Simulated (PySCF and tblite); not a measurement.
Results of a calculation; reference values are marked as such.
C6H11Br, numbered as in [Br:1][CH:2]1[CH2:3][CH2:4][CH2:5][CH2:6][CH2:7]1.

Level: B3LYP-D3(BJ)/def2-TZVP (IEF-PCM, chloroform)//PBE0-D3(BJ)/def2-SVP, thermal terms from GFN2-xTB, symmetry numbers and mirror pairs counted. Conformers within 3 kcal/mol (GFN2-xTB free energy) were kept, 8 at most. Couplings: B3LYP/pcSseg-1 with pcJ-1 on H (gas phase; spin-dipole term only for pairs with B, N, F, Si or P). Couplings are for ¹H. Of two unlike H on one atom, a is the less shielded (WP04/pcSseg-1 (IEF-PCM, chloroform)). Run with PySCF (density fitting) and tblite.

The 6-ring runs over atoms 2–3–4–5–6–7.

```
conformer                                       shape  weight %
        1  6-ring chair (all substituents equatorial)      71.9
        2                    6-ring chair (Br1 axial)      28.1
```

Problem. Give the couplings in each conformer and the averages at 298.15 K (pairs that fast motion interchanges averaged).

Solution. 
```csv
coupling,pairs,1,2,average (Hz)
"³J(H2,H3b)",2,13.3,3.9,10.7
"³J(H2,H3a)",2,5.1,4.0,4.8
"⁴J(H2,H4a)",2,-0.4,-0.9,-0.5
"²J(H3b,H3a)",2,-14.2,-15.7,-14.6
"³J(H3b,H4a)",2,4.6,4.3,4.5
"³J(H3b,H4b)",2,14.7,3.5,11.6
"⁴J(H3b,H7b)",1,0.2,2.1,0.8
"³J(H3a,H4a)",2,3.8,14.2,6.7
"³J(H3a,H4b)",2,4.1,4.4,4.2
"⁴J(H3a,H5a)",2,1.4,0.0,1.0
"⁴J(H3a,H7a)",1,1.9,0.6,1.6
"²J(H4a,H4b)",2,-15.2,-15.0,-15.2
"³J(H4a,H5a)",2,3.1,14.7,6.4
"³J(H4a,H5b)",2,4.2,4.5,4.3
"⁴J(H4a,H6a)",1,2.2,0.2,1.6
"³J(H4b,H5a)",2,4.2,4.3,4.3
"³J(H4b,H5b)",2,14.4,3.3,11.3
"²J(H5a,H5b)",1,-14.9,-14.8,-14.9
```

Only couplings over up to 4 bonds are listed; longer-range ones, if any, are left out.

Spin–orbit effects of the heavy atoms on shieldings are missing.

Timing: the run behind this (18 atoms in its input) took 4.3 min (wall time) on one thread of Arm Neoverse V2. The host was shared with other jobs.
